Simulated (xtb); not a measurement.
C$_{7}$H$_{13}$O, doublet, geometry from GFN2-xTB. Base run: GFN2-xTB (xtb 6.7.1).

xtb was given this input:
```
$ xtb mol.xyz --gfn 2 --uhf 1 --json

# file mol.xyz
21

C      3.84016519     0.33256037    -0.31151433
C      2.43749255    -0.10884127    -0.38549862
C      1.63183957     0.26164836     0.86102737
C      0.21208150    -0.30107360     0.85446048
C     -0.68512220     0.34380852    -0.19934007
C     -2.09978234    -0.19375024    -0.15839939
C     -3.09016322     0.60520705    -0.97229341
O     -2.41546113    -1.17030678     0.47084186
H      4.30059689     0.53883924     0.63413799
H      4.44591491     0.36495280    -1.19571823
H      2.39297678    -1.20437979    -0.51155385
H      1.97171713     0.31068301    -1.28474942
H      2.15533664    -0.12505837     1.73773360
H      1.59379260     1.34967199     0.95302599
H      0.24067120    -1.37888374     0.68431084
H     -0.24116073    -0.14137707     1.83514581
H     -0.29833743     0.14494397    -1.20226131
H     -0.71272890     1.42821703    -0.07015787
H     -4.00136210     0.03248319    -1.12206026
H     -3.33716348     1.51336934    -0.42452018
H     -2.66563075     0.89163752    -1.93071999
```

The base run was repeated with changes; each row names its change, and settings that it needs were set with it.

```json
[
 {"change": "base", "ΔE vs base (mEh)": "0.000", "dipole (D)": "2.94", "G_solv (kcal/mol)": "-", "SCF cycles": "11"},
 {"change": "alpb = water", "ΔE vs base (mEh)": "-5.791", "dipole (D)": "3.70", "G_solv (kcal/mol)": "-5.11", "SCF cycles": "10"},
 {"change": "acc = 0.1", "ΔE vs base (mEh)": "0.000", "dipole (D)": "2.94", "G_solv (kcal/mol)": "-", "SCF cycles": "12"},
 {"change": "alpb = cs2", "ΔE vs base (mEh)": "-11.958", "dipole (D)": "3.19", "G_solv (kcal/mol)": "-7.66", "SCF cycles": "10"},
 {"change": "acc = 1000", "ΔE vs base (mEh)": "0.001", "dipole (D)": "2.94", "G_solv (kcal/mol)": "-", "SCF cycles": "6"},
 {"change": "acc = 30", "ΔE vs base (mEh)": "0.000", "dipole (D)": "2.93", "G_solv (kcal/mol)": "-", "SCF cycles": "8"},
 {"change": "etemp = 5000", "ΔE vs base (mEh)": "-6.176", "dipole (D)": "3.09", "G_solv (kcal/mol)": "-", "SCF cycles": "11"},
 {"change": "gbsa = water", "ΔE vs base (mEh)": "-6.679", "dipole (D)": "3.58", "G_solv (kcal/mol)": "-5.19", "SCF cycles": "10"},
 {"change": "etemp = 3000", "ΔE vs base (mEh)": "-0.886", "dipole (D)": "3.05", "G_solv (kcal/mol)": "-", "SCF cycles": "11"},
 {"change": "gbsa = methanol", "ΔE vs base (mEh)": "-12.175", "dipole (D)": "3.53", "G_solv (kcal/mol)": "-8.49", "SCF cycles": "10"}
]
```

ALPB and GBSA are two models with their own fitted parameters for each solvent, which aren't always the measured dielectric constant.
